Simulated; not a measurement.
A set of 12 reactions (atomization), with CCSD(T)/CBS values in kJ/mol:

```
                                                                              reaction      ΔE
                                                       `Cc1ccccc1N` → 7 C• + 9 H• + N•  7670.6
                                              `Cl[Si](Cl)(Br)Br` → 2 Br• + 2 Cl• + Si•  1511.3
                        `Cl[B@H-]1[Br+][B@H-](Cl)[Br+]1` → 2 B• + 2 Br• + 2 Cl• + 2 H•  2488.7
                                                   `[O][Si](F)(F)F`• → 3 F• + O• + Si•  2192.4
                                             `CC(C)B(N)C(C)C` → B• + 6 C• + 16 H• + N•  9543.7
                                                 `CCCCC(N)=O` → 5 C• + 11 H• + N• + O•  7322.6
                                    `[OH][InH][NH][SiH3]` → 6 H• + In• + N• + O• + Si•  3012.3
                 `[OH][Ga]1[BH][Al]([F])[CH2]1` → Al• + B• + C• + F• + Ga• + 4 H• + O•  3474.2
                                   `C[S][SnH]([CH3])[F]` → 2 C• + F• + 7 H• + S• + Sn•  4125.4
               `CC[P+](CC)(CC)[In-]([Cl])([Cl])[Cl]` → 6 C• + 3 Cl• + 15 H• + In• + P•  9622.2
                                                   `C[Se]C=N` → 2 C• + 5 H• + N• + Se•  3258.1
`[CH3][Zn-]1[O]C(C(F)(F)F)=CC(C(F)(F)F)=[O+]1` → 6 C• + 6 F• + 4 H• + 2 O• + Zn (atom)  8091.3
```

Computed with an electronic-structure code on PBE0-D4/def2-TZVP structures; ΔE is electronic, products minus reactants. CBS: MP2 limit from def2 TZ/QZ plus the TZ coupled-cluster correction, frozen cores. This one scheme is used for every species, atoms too. For atomizations the MP2-based limit and the directly extrapolated one differ by several kJ/mol either way, and by 10 to 25 for some Ge, Se and Sn compounds, so smaller differences from it don't rank the levels. Functionals use def2-TZVPP. B3LYP here is the variant with VWN-RPA as its local correlation; programs differ in this. Open shells (•) are unrestricted, without spin–orbit coupling. Spin–orbit coupling would lower the free atoms: a little for Al, B, C, Cl, F, O, S, Si; clearly for Br, Ga, Se; strongly for In, Sn. def2 core potentials past Kr. Bonds to Br, Ga, In, Se, Sn, Zn are less sure, by a few kJ/mol each and by 10 to 20 or more in all where they break to atoms, as the def2 sets lack core-valence functions. Scalar relativity is left out up to krypton. Each species was taken in one conformer, which may not be the lowest.

Task: Give the mean, mean absolute and largest difference (level minus CCSD(T)/CBS, kJ/mol) for: BLYP-D4, PBE0-D4, B3LYP-D4, ωB97X-V, ωB97M-V, PBE, r2SCAN, r2SCANh, BHLYP, CCSD(T)/def2-SVP, MP2/def2-TZVPP, SCS-MP2/def2-TZVPP, SCS-MP2/def2-QZVPP, CCSD/CBS(def2). (Best estimate.)

Result: Computed: 
```
             level    mean  mean absolute  largest
           BLYP-D4   -21.4           47.9   -120.2
           PBE0-D4    26.7           59.5    145.9
          B3LYP-D4   -19.6           40.7    -63.3
           ωB97X-V    11.1           19.2     59.3
           ωB97M-V    11.5           25.7     55.5
               PBE    91.5          101.6    370.1
            r2SCAN    16.4           30.8    114.7
           r2SCANh   -20.5           27.9    -72.5
             BHLYP  -221.4          221.4   -511.8
  CCSD(T)/def2-SVP  -279.8          279.8   -490.4
    MP2/def2-TZVPP   -20.2           65.8    149.5
SCS-MP2/def2-TZVPP   -79.4           79.4   -186.5
SCS-MP2/def2-QZVPP    11.8           20.7     67.2
    CCSD/CBS(def2)   -89.2           89.2   -197.1
```

The largest T1 diagnostic in the set is 0.018, for Al• (customary mark 0.045).

CCSD(T)/CBS is a level of theory with its own doubt, and the functionals carry their triple-zeta basis error, so these figures describe this set and don't rank the functionals.

Wall times of runs on species here (5 to 26 atoms): BLYP-D4/def2-TZVPP single point (12 runs), 1.1 to 12 s each on 2 to 11 threads, plus one NVIDIA H100 GPU for 6 of the runs; B3LYP-D4/def2-TZVPP single point (12 runs), 2.4 to 11 s each on 2 to 11 threads, plus one NVIDIA H100 GPU for 6 of the runs; B97M-V/def2-TZVPP single point (12 runs), 3.2 to 21 s each on 2 to 11 threads, plus one NVIDIA H100 GPU for 6 of the runs; wB97M-V/def2-TZVPP single point (12 runs), 4.3 to 33 s each on 2 to 11 threads, plus one NVIDIA H100 GPU for 6 of the runs; PBE0-D4/def2-TZVP relaxation (12 runs), 17 to 65 s each on 2 to 11 threads, plus one NVIDIA H100 GPU for 6 of the runs; PBE0-D4/def2-TZVP vibrational analysis (7 runs), 60 s to 2.8 min each on 2 to 8 threads, plus one NVIDIA H100 GPU for one of the runs. They ran on various AMD EPYC, Arm Neoverse and Intel Xeon processors. The hosts and some GPUs were shared, so the times are rough. The program was a development build.
